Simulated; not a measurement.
`OC1([SiH3])CC1` + H–F → `F[SiH3]` + `OC1CC1`  (ligand exchange at the Si–C bond)

Gas-phase electronic energies from the program, PBE0-D4/def2-TZVP geometries. CCSD(T)/CBS adds triple-zeta CCSD(T) − MP2 to the extrapolated MP2 energy (def2 sets, frozen cores). This one scheme is used for every species. DFT in def2-TZVPP. B3LYP here is the variant with VWN-RPA as its local correlation; programs differ in this. Each species was taken in one conformer, which may not be the lowest.

```tsv
level	ΔE (kJ/mol)	difference from CCSD(T)/CBS
PBE-D4	-121.7	10.8
r2SCAN-D4	-136.7	-4.2
ωB97X-V	-138.2	-5.7
ωB97M-V	-136.5	-4.0
PBE	-129.6	2.9
r2SCAN	-138.9	-6.4
PBE0	-133.8	-1.3
B3LYP	-150.0	-17.5
HF/def2-TZVPP	-169.7	-37.2
MP2/def2-TZVPP	-133.1	-0.6
SCS-MP2/def2-TZVPP	-141.2	-8.7
CCSD(T)/def2-TZVPP	-134.2	-1.7
HF/def2-QZVPP	-171.7	-39.2
HF/CBS(def2)	-172.0	-39.5
MP2/CBS(def2)	-131.5	1.0
CCSD/CBS(def2)	-138.0	-5.5
CCSD(T)/CBS	-132.5	0
```

Largest T1 diagnostic among the species: 0.011.

From PBE to PBE0 (25 % exact exchange), in def2-TZVPP and without D4, ΔE moves by −4.2 kJ/mol. In def2-TZVPP, CCSD(T) changes the Hartree–Fock value by +35.6 kJ/mol (the triples alone add +5.5 kJ/mol) and MP2 changes it by +36.6 kJ/mol. The D4 term adds +12.6 kJ/mol with B3LYP and +7.0 kJ/mol with PBE0; it sums over pairs of atoms, weighted by their polarisabilities, and B3LYP, whose exchange is more repulsive, gets the larger term.

CCSD(T)/CBS has its own doubt, a few kJ/mol and more with outer-core shells, so smaller differences from it don't rank the levels.

Wall-clock times of runs on species here (2 to 13 atoms): PBE0-D4/def2-TZVPP single point (4 runs), 0.15 to 2.2 s each on 2 to 4 threads; wB97X-V/def2-TZVPP single point (4 runs), 0.4 to 5.5 s each on 2 to 4 threads; CCSD(T)/def2-QZVPP single point (2 runs), 0.75 to 13 s each on 2 threads; MP2/def2-QZVPP single point (2 runs), 9.5 to 20 s each on 4 threads. The processor was Intel Xeon Platinum 8488C (where recorded). Some hosts were shared, so the times are rough. The program was a development build.
